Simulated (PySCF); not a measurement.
Level of theory: PBE-D3(BJ)/def2-TZVP // PBE-D3(BJ)/def2-SVP (PySCF). Isolated molecules, 0 K electronic values unless said otherwise. Excitations are Tamm–Dancoff values on a coarser integration grid. The basis has no diffuse functions, so Rydberg states are missing or too high.

Reference species: [Ga(Cl)3(N(CH3)3)] (neutral, multiplicity 1).

```
Property                   Value
----------------------  --------
dipole moment             6.24 D
S1 oscillator strength     0.000
HOMO                    -7.10 eV
T1 excitation (TDA)      5.41 eV
```

Changed species: [Ga(Cl)3(CH3CN)] (adduct with CH3CN; the reference has adduct with N(CH3)3).

Question: Predict the effect on the dipole moment, S1 oscillator strength, HOMO and T1 excitation (TDA).

Answer: the dipole moment increases by 3.12 D, to 9.36 D; the S1 oscillator strength is nearly the same; the HOMO rises by 0.21 eV, to -6.89 eV; the T1 excitation (TDA) drops by 1.00 eV, to 4.41 eV.
